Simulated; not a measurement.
`C#C[SiH](F)F` → `F[Si]F` + `C#C` at 298.15 K and 1 bar (silylene formation by 1,1-elimination).

Calculated with an electronic-structure code (gas phase, PBE0-D4/def2-TZVP geometries, no zero-point term in ΔE). CCSD(T)/CBS adds triple-zeta CCSD(T) − MP2 to the extrapolated MP2 energy (def2 sets, frozen cores). This one scheme is used for every species.

```json
{"species": "`C#C[SiH](F)F`", "CCSD(T)/CBS energy (Eh)": "-566.05448", "H − E (kJ/mol)": "107.5", "S (J/(mol·K))": "318.5"}
{"species": "`F[Si]F`", "CCSD(T)/CBS energy (Eh)": "-488.75686", "H − E (kJ/mol)": "23.6", "S (J/(mol·K))": "256.9"}
{"species": "`C#C`", "CCSD(T)/CBS energy (Eh)": "-77.22717", "H − E (kJ/mol)": "80.8", "S (J/(mol·K))": "200.2"}
```

H − E and S are ideal-gas, rigid-rotor, harmonic terms from PBE0-D4/def2-TZVP. 1 Eh = 2625.50 kJ/mol, R = 8.31446 J/(mol·K).

Q: By hand: ΔE, ΔH, ΔS and ΔG.

A: ΔE = (-488.75686) + (-77.22717) − (-566.05448) = 0.07045 Eh = 185.0 kJ/mol. Δ(H − E) = 23.6 + 80.8 − 107.5 = -3.1, so ΔH = 181.9 kJ/mol. ΔS = 256.9 + 200.2 − 318.5 = 138.6 J/(mol·K). ΔG = 181.9 − 298.15 × (138.6)/1000 = 140.6 kJ/mol.

Q: By hand: the equilibrium constant, and the temperature at which ΔG would vanish if ΔH and ΔS stayed fixed.

A: log₁₀ K = −ΔG/(RT ln 10) = -24.6. ΔG = 0 at ΔH/ΔS = 1312 K.

The number of gas molecules changes by +1, which sets the sign of ΔS. A doubt of 5 kJ/mol in ΔE shifts log₁₀ K by 0.9 here. These are equilibria of isolated gas molecules and say nothing of rates. Largest T1 diagnostic: 0.015 (customary marks: 0.02 for closed shells, 0.045 for open ones).

Wall-clock times of runs on species here (3 to 7 atoms): PBE0-D4/def2-TZVP relaxation (3 runs), 2.4 to 23 s each; PBE0-D4/def2-TZVP vibrational analysis (3 runs), 4.3 to 67 s each. They ran on 2 threads (processor not recorded). The program was a development build.
